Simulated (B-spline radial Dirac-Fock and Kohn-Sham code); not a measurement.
**Hs⁴⁺: non-radiative channels of the M1 vacancy**

System: the Hs⁴⁺ ion, [Rn] 5f14 6d4 (predicted ground configuration).

The computed values come from a radial B-spline solver: independent-particle radiative and Coulomb Auger rates from relativistic LDA hole-state orbitals, with Dirac-Fock energies. Kinetic energies are configuration averages from the vacuum level; the two-hole energies are estimated from single-hole states.

```
transition  kinetic energy (eV)  width (meV)  share (%)
   M1-M2O3                12.13          420        2.0
   M1-M3N2                79.57         1020        4.8
   M1-M2O5                189.2          319        1.5
   M1-M4N1                591.1          583        2.7
   M1-M3N3                685.5          370        1.7
   M1-M5N1                964.3          759        3.6
   M1-M3N5               1146.0          624        2.9
   M1-M4N3               1428.4          306        1.4
   M1-M3N6               1619.0         4120       19.4
   M1-M3N7               1649.4         4740       22.3
   M1-M5N3               1802.0          302        1.4
   M1-M5N5               2264.6          273        1.3
   M1-M3O6               2474.8          513        2.4
   M1-M3O7               2479.7          577        2.7
   M1-M5N6               2736.9          288        1.4
   M1-M5N7               2768.6          384        1.8
```

Coster-Kronig rates are the weakest part of this model and often come out 1.5 to 2.5 times too large. The listed channels hold 73 % of the non-radiative rate. Summed by principal shells, of 21.3 eV in all: MMN 70.8 %, MMO 17.2 %, MNN 6.6 %, MNO 2.5 %, MMP 2.2 %, MNP 0.3 %.
